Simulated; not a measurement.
Consider the formal exchange of groups at a C–B bond: `C[SiH2]BCCl` + `NC=O` → `NC(=O)CCl` + `B[SiH2]C`.

Isolated molecules relaxed with PBE0-D4/def2-TZVP; ΔE leaves out vibrations. CCSD(T)/CBS adds triple-zeta CCSD(T) − MP2 to the extrapolated MP2 energy (def2 sets, frozen cores). This one scheme is used for every species. DFT in def2-TZVPP. B3LYP here is the variant with VWN-RPA as its local correlation; programs differ in this. One conformer a species, not always the lowest. Close contacts that the SMILES don't draw, and that count in the energies: Cl···B 2.17 Å in `C[SiH2]BCCl`.

```json
{"level": "PBE-D4", "ΔE (kcal/mol)": "10.7", "difference from CCSD(T)/CBS": "2.3"}
{"level": "ωB97X-V", "ΔE (kcal/mol)": "6.8", "difference from CCSD(T)/CBS": "-1.6"}
{"level": "B2PLYP", "ΔE (kcal/mol)": "7.7", "difference from CCSD(T)/CBS": "-0.7"}
{"level": "r2SCAN", "ΔE (kcal/mol)": "8.7", "difference from CCSD(T)/CBS": "0.3"}
{"level": "PBE0", "ΔE (kcal/mol)": "8.7", "difference from CCSD(T)/CBS": "0.3"}
{"level": "B3LYP", "ΔE (kcal/mol)": "6.9", "difference from CCSD(T)/CBS": "-1.5"}
{"level": "SCS-MP2/def2-TZVPP", "ΔE (kcal/mol)": "8.0", "difference from CCSD(T)/CBS": "-0.4"}
{"level": "CCSD(T)/def2-TZVPP", "ΔE (kcal/mol)": "8.3", "difference from CCSD(T)/CBS": "-0.1"}
{"level": "MP2/CBS(def2)", "ΔE (kcal/mol)": "9.7", "difference from CCSD(T)/CBS": "1.3"}
{"level": "CCSD/CBS(def2)", "ΔE (kcal/mol)": "7.1", "difference from CCSD(T)/CBS": "-1.3"}
{"level": "CCSD(T)/CBS", "ΔE (kcal/mol)": "8.4", "difference from CCSD(T)/CBS": "0"}
```

Largest T1 diagnostic among the species: 0.016.

From PBE to PBE0 (25 % exact exchange), in def2-TZVPP and without D4, ΔE moves by −1.3 kcal/mol. In def2-TZVPP, CCSD(T) changes the Hartree–Fock value by +6.9 kcal/mol (the triples alone add +1.2 kcal/mol) and MP2 changes it by +8.3 kcal/mol. The D4 term adds +1.1 kcal/mol with B3LYP and +0.7 kcal/mol with PBE0; it sums over pairs of atoms, weighted by their polarisabilities, and B3LYP, whose exchange is more repulsive, gets the larger term.

CCSD(T)/CBS has its own doubt, a few kJ/mol and more with outer-core shells, so smaller differences from it don't rank the levels.

Wall times of runs on species here (6 to 13 atoms): PBE-D4/def2-TZVPP single point (4 runs), 0.35 to 3.8 s each; PBE0-D4/def2-TZVPP single point (4 runs), 0.3 to 4.4 s each; wB97X-V/def2-TZVPP single point (4 runs), 0.75 to 12 s each; PBE0-D4/def2-TZVP relaxation (4 runs), 1.9 s to 1.7 min each; PBE0-D4/def2-TZVP vibrational analysis (3 runs), 7 s to 3.4 min each; CCSD(T)/def2-TZVPP single point (4 runs), 1.8 s to 3.6 min each. They ran on 2 to 4 threads of various AMD EPYC and Arm Neoverse processors. The hosts were shared, and the program was a development build.
